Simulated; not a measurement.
Cost and result up the ladder for trans-FeMe2(PF3)4 (C₂H₆F₁₂FeP₄) (25 atoms). The state is a singlet with charge 0. Geometry: PBE-D4/def2-SVP.

```xyz
25

C     0.000    0.859   -1.948
C     0.005   -0.836    1.957
F    -1.959    2.540    0.121
F    -0.694    2.242    2.158
F    -2.576    0.797    1.678
F     2.647   -1.720    0.451
F     1.811   -1.954   -1.802
F     0.704   -3.098    0.015
F     1.407    2.860    0.051
F     2.847    1.131   -0.839
F     2.491    1.303    1.546
F    -2.388   -2.155    0.020
F    -1.398   -1.861   -2.164
F    -2.914   -0.191   -1.282
Fe   -0.001   -0.001   -0.001
P    -1.261    1.352    0.944
P     1.246   -1.628   -0.334
P     1.627    1.274    0.194
P    -1.617   -1.020   -0.815
H     0.450    1.871   -1.981
H    -1.025    1.005   -2.340
H     0.557    0.215   -2.652
H    -0.773   -1.616    2.045
H    -0.170   -0.084    2.752
H     0.983   -1.286    2.221
```

The program on 2 threads of AMD EPYC 7R13 on a shared host and a share (18 GiB) of an NVIDIA H100 80GB HBM3. Times are rough, and most runs start from the orbitals of an earlier one. PBE0-D4/def2-TZVP serves as the yardstick here, not as an exact answer. Differences are given only for rows in sets of like size (and for xTB, whose basis is part of the method), since another set adds its own error. Binding counts from free atoms at the same level (C triplet, F doublet, Fe quintet, P quartet, H doublet; other spins of the atoms weren't run), without zero-point energy or a counterpoise term.

Correlated methods freeze 39 core orbitals; core or outer-core shells of Fe are correlated, in sets that lack core-valence functions. The rows differ in basis, and correlated rows in double-zeta sets carry the largest basis error. Single mean-field runs in def2-TZVP are fitted with def2-universal-jkfit. No other spin state of charge 0 was run. Another isomer (singlet) lies 0.24 eV lower at PBE0-D4/def2-TZVP; other spin states weren't run for this one.

Correlated methods converge slowly with the basis, most of all in double-zeta sets.

```tsv
level	functions	wall time	binding energy per atom (eV)	difference from PBE0-D4/def2-TZVP (eV)	remarks
PBE-D4/def2-SVP	329	5.5 s	4.07	–	–
PBE0-D4/def2-SVP	329	7 s	3.78	–	–
MP2/def2-SVP	329	7.5 s	3.64	–	test for broken spin undecided
r2SCAN-D4/def2-TZVP	663	8 s	3.96	0.10	–
PBE-D4/def2-TZVP (with forces)	663	8.5 s	4.10	0.25	–
PBE0-D4/def2-TZVP	663	10 s	3.85	0.00	–
```
